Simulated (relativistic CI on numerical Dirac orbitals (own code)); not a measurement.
# Inner-shell lines of Sb¹⁹⁺

Method of calculation: Dirac-Coulomb-Breit CI, separate exchange-only KLI orbitals for each configuration, a model potential for QED, valence Slater integrals scaled by 0.85 (own radial code, finite nucleus).

Configurations in the expansion (outside the closed core 1s2 2s2 3s2 3p6 3d10): 2p6.4s2.4p2, 2p5.4s2.4p2.4d, 2p5.4s2.4p2.5s, 2p5.4s2.4p2.5d, 2p5.4s.4p3.5s, 2p6.4s.4p3. Levels of other configurations are missing.

The table holds the strongest lines. The upper levels have an inner-shell vacancy. Auger decay, open to those above the ionisation limit, is not computed, and radiative decays to configurations outside the model are missing too. Absolute energies can be off by a few tenths of a per cent, so close lines can change order. LS names give the leading component, which can be well under half, for lower levels too. Brackets number the levels in order of energy.

```csv
λ (Å),Upper,Lower,A (s⁻¹),gA (s⁻¹)
2.94614,2p5.4s2.4p2.4d 3F°_2 [51],2p6.4s2.4p2 1D_2 [3],2.26e+13,1.13e+14
2.9453,2p5.4s2.4p2.4d 3D°_3 [89],2p6.4s2.4p2 3P_2 [4],1.85e+13,1.29e+14
2.94514,2p5.4s2.4p2.4d 3D°_2 [49],2p6.4s2.4p2 3P_1 [2],3.57e+13,1.79e+14
2.94494,2p5.4s2.4p2.4d 3D°_1 [23],2p6.4s2.4p2 3P_0 [1],4.63e+13,1.39e+14
2.94488,2p5.4s2.4p2.4d 3D°_2 [91],2p6.4s2.4p2 3P_2 [4],1.85e+13,9.23e+13
2.94444,2p5.4s2.4p2.4d 3D°_1 [52],2p6.4s2.4p2 3P_1 [2],2.63e+13,7.89e+13
2.94434,2p5.4s2.4p2.4d 3D°_3 [58],2p6.4s2.4p2 1D_2 [3],5.27e+13,3.69e+14
2.94399,2p5.4s2.4p2.4d 3D°_3 [94],2p6.4s2.4p2 3P_2 [4],4.26e+13,2.99e+14
2.94331,2p5.4s2.4p2.4d 3F°_2 [65],2p6.4s2.4p2 1D_2 [3],1.58e+13,7.92e+13
2.94259,2p5.4s2.4p2.4d 1P°_1 [109],2p6.4s2.4p2 1S_0 [5],5.09e+13,1.53e+14
2.94128,2p5.4s2.4p2.4d 3P°_1 [72],2p6.4s2.4p2 1D_2 [3],3.72e+13,1.11e+14
2.94066,2p5.4s2.4p2.4d 1P°_1 [106],2p6.4s2.4p2 3P_2 [4],3.73e+13,1.12e+14
2.93631,2p5.4s2.4p2.4d 3P°_2 [115],2p6.4s2.4p2 3P_2 [4],1.88e+13,9.42e+13
2.81338,2p5.4s2.4p2.5d 3D°_1 [161],2p6.4s2.4p2 3P_0 [1],3.08e+13,9.25e+13
2.81308,2p5.4s2.4p2.5d 3D°_2 [230],2p6.4s2.4p2 1D_2 [3],1.46e+13,7.30e+13
2.81298,2p5.4s2.4p2.5d 3D°_2 [211],2p6.4s2.4p2 3P_1 [2],2.08e+13,1.04e+14
2.81293,2p5.4s2.4p2.5d 1D°_2 [233],2p6.4s2.4p2 1D_2 [3],1.49e+13,7.45e+13
2.81279,2p5.4s2.4p2.5d 3D°_3 [280],2p6.4s2.4p2 3P_2 [4],1.87e+13,1.31e+14
2.81276,2p5.4s2.4p2.5d 1F°_3 [234],2p6.4s2.4p2 1D_2 [3],1.54e+13,1.08e+14
2.81275,2p5.4s2.4p2.5d 3P°_1 [235],2p6.4s2.4p2 1D_2 [3],2.92e+13,8.77e+13
2.81255,2p5.4s2.4p2.5d 3P°_2 [281],2p6.4s2.4p2 3P_2 [4],2.39e+13,1.19e+14
2.81228,2p5.4s2.4p2.5d 1P°_1 [283],2p6.4s2.4p2 3P_2 [4],2.91e+13,8.74e+13
2.81161,2p5.4s2.4p2.5d 1P°_1 [305],2p6.4s2.4p2 1S_0 [5],2.46e+13,7.39e+13
2.78577,2p5.4s2.4p2.4d 3G°_3 [339],2p6.4s2.4p2 3P_2 [4],1.12e+13,7.81e+13
2.78369,2p5.4s2.4p2.4d 3D°_2 [323],2p6.4s2.4p2 1D_2 [3],1.92e+13,9.60e+13
2.78315,2p5.4s2.4p2.4d 3D°_3 [326],2p6.4s2.4p2 1D_2 [3],2.16e+13,1.51e+14
2.78271,2p5.4s2.4p2.4d 3P°_1 [322],2p6.4s2.4p2 3P_1 [2],3.25e+13,9.74e+13
2.78254,2p5.4s2.4p2.4d 3D°_1 [313],2p6.4s2.4p2 3P_0 [1],4.34e+13,1.30e+14
2.78241,2p5.4s2.4p2.4d 3F°_3 [329],2p6.4s2.4p2 1D_2 [3],1.17e+13,8.18e+13
2.78236,2p5.4s2.4p2.4d 3D°_2 [323],2p6.4s2.4p2 3P_1 [2],1.89e+13,9.46e+13
2.78007,2p5.4s2.4p2.4d 3P°_2 [332],2p6.4s2.4p2 1D_2 [3],1.44e+13,7.22e+13
2.77992,2p5.4s2.4p2.4d 3P°_2 [355],2p6.4s2.4p2 3P_2 [4],2.33e+13,1.17e+14
2.77668,2p5.4s2.4p2.4d 3D°_1 [365],2p6.4s2.4p2 1S_0 [5],2.59e+13,7.76e+13
2.77637,2p5.4s2.4p2.4d 3D°_3 [363],2p6.4s2.4p2 3P_2 [4],2.40e+13,1.68e+14
2.66281,2p5.4s2.4p2.5d 3F°_3 [459],2p6.4s2.4p2 3P_2 [4],1.58e+13,1.11e+14
```

Run time: the run behind this needed 1.5 s of wall time on one thread (processor not recorded).
